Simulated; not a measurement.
`[OH][SnH]([F])[O][SiH3]` + H₂ → `[OH][SnH2][F]` + `O[SiH3]` at 700 K and 1 bar (hydrogenolysis of the Sn–O bond).

Gas-phase electronic energies from the program, PBE0-D4/def2-TZVP geometries. CCSD(T)/CBS is the MP2 limit (def2-TZVPP, def2-QZVPP) plus CCSD(T) − MP2 in def2-TZVPP, frozen cores. This one scheme is used for every species. Elements past krypton have def2 core potentials. For Sn outer-core shells are correlated without core-valence functions, which leaves a few kJ/mol of doubt a bond. One conformer a species, not always the lowest.

```csv
species,CCSD(T)/CBS energy (Eh),H − E (kJ/mol),S (J/(mol·K))
`[OH][SnH]([F])[O][SiH3]`,-756.36118,224.8,543.7
H₂,-1.17544,46.8,155.3
`[OH][SnH2][F]`,-390.83308,129.4,387.4
`O[SiH3]`,-366.69042,144.6,321.7
```

H − E and S are ideal-gas, rigid-rotor, harmonic terms from PBE0-D4/def2-TZVP, for one conformer and one mirror image of each species. For small species the MP2-based limit differs from directly extrapolated CCSD(T) by up to some mEh (0.8 for H₂); such offsets cancel only in part. 1 Eh = 2625.50 kJ/mol, R = 8.31446 J/(mol·K).

By hand: ΔE, ΔH, ΔS and ΔG.

ΔE = (-390.83308) + (-366.69042) − (-756.36118) − (-1.17544) = 0.01312 Eh = 34.4 kJ/mol. Δ(H − E) = 129.4 + 144.6 − 224.8 − 46.8 = 2.4, so ΔH = 36.8 kJ/mol. ΔS = 387.4 + 321.7 − 543.7 − 155.3 = 10.1 J/(mol·K). ΔG = 36.8 − 700 × (10.1)/1000 = 29.7 kJ/mol.

By hand: the equilibrium constant, and the temperature at which ΔG would vanish if ΔH and ΔS stayed fixed.

log₁₀ K = −ΔG/(RT ln 10) = -2.2. ΔG = 0 at ΔH/ΔS = 3644 K, far beyond where these terms or the molecules hold.

The number of gas molecules stays the same, so ΔS is small and ΔH decides. A doubt of 5 kJ/mol in ΔE shifts log₁₀ K by 0.4 here. Other conformers and mirror images would add mixing entropy, several J/(mol·K) or more a flexible species. Modes under 60 cm⁻¹, often nearly free rotors, make the harmonic entropy too high. These are equilibria of isolated gas molecules and say nothing of rates. Largest T1 diagnostic: 0.014 (customary marks: 0.02 for closed shells, 0.045 for open ones).

Wall-clock times of runs on species here (2 to 10 atoms): CCSD(T)/def2-QZVPP single point, 0.15 s on 2 threads; CCSD(T)/def2-TZVPP single point (4 runs), 0.1 s to 5.7 min each on 2 to 4 threads, plus one NVIDIA H100 GPU for one of the runs; MP2/def2-QZVPP single point (3 runs), 4.3 to 24 s each on 2 to 4 threads; PBE0-D4/def2-TZVP vibrational analysis (4 runs), 0.15 s to 2.9 min each on 2 to 4 threads. They ran on AMD EPYC 7R13 or Arm Neoverse V1 (where recorded). Some hosts and some GPUs were shared, so the times are rough. The program was a development build.
